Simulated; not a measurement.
Molecule: C2H8N2Si2 (charge 0, singlet). SMILES: C=CN1[SiH2]N[SiH2]1

Atoms: C1, C2, N3, Si4, N5, Si6, H7, H8, H9, H10, H11, H12, H13, H14. Bonds: C1-C2, C1-H7, C1-H8, C2-N3, C2-H9, N3-Si4, N3-Si6, Si4-N5, Si4-H10, Si4-H11, N5-Si6, N5-H12, Si6-H13, Si6-H14.

Optimised bond lengths (Å) and angles (degrees) at several levels: HF/def2-TZVP with the program; SVWN5/def2-TZVP with the program; PBE/def2-TZVP with the program; r2SCAN/def2-TZVP with the program; B3LYP-D3(BJ)/def2-TZVP with the program; PBE0/def2-TZVP with the program; wB97X-V/def2-TZVP with the program.

| coordinate | HF/def2-TZVP | SVWN5/def2-TZVP | PBE/def2-TZVP | r2SCAN/def2-TZVP | B3LYP-D3(BJ)/def2-TZVP | PBE0/def2-TZVP | wB97X-V/def2-TZVP |
|---|---|---|---|---|---|---|---|
| C1-C2 | 1.321 | 1.335 | 1.344 | 1.337 | 1.334 | 1.333 | 1.333 |
| C1-H7 | 1.076 | 1.097 | 1.093 | 1.086 | 1.084 | 1.085 | 1.087 |
| C1-H8 | 1.072 | 1.090 | 1.088 | 1.081 | 1.079 | 1.081 | 1.082 |
| C2-N3 | 1.382 | 1.370 | 1.387 | 1.383 | 1.383 | 1.379 | 1.389 |
| C2-H9 | 1.078 | 1.099 | 1.096 | 1.089 | 1.087 | 1.088 | 1.090 |
| N3-Si4 | 1.734 | 1.740 | 1.759 | 1.746 | 1.747 | 1.744 | 1.745 |
| N3-Si6 | 1.738 | 1.746 | 1.764 | 1.751 | 1.752 | 1.748 | 1.749 |
| Si4-N5 | 1.718 | 1.724 | 1.739 | 1.728 | 1.731 | 1.726 | 1.730 |
| C2-C1-H7 | 122.5 | 121.4 | 122.2 | 121.9 | 122.1 | 122.2 | 122.0 |
| C2-C1-H8 | 120.1 | 120.9 | 120.3 | 120.4 | 120.5 | 120.3 | 120.4 |
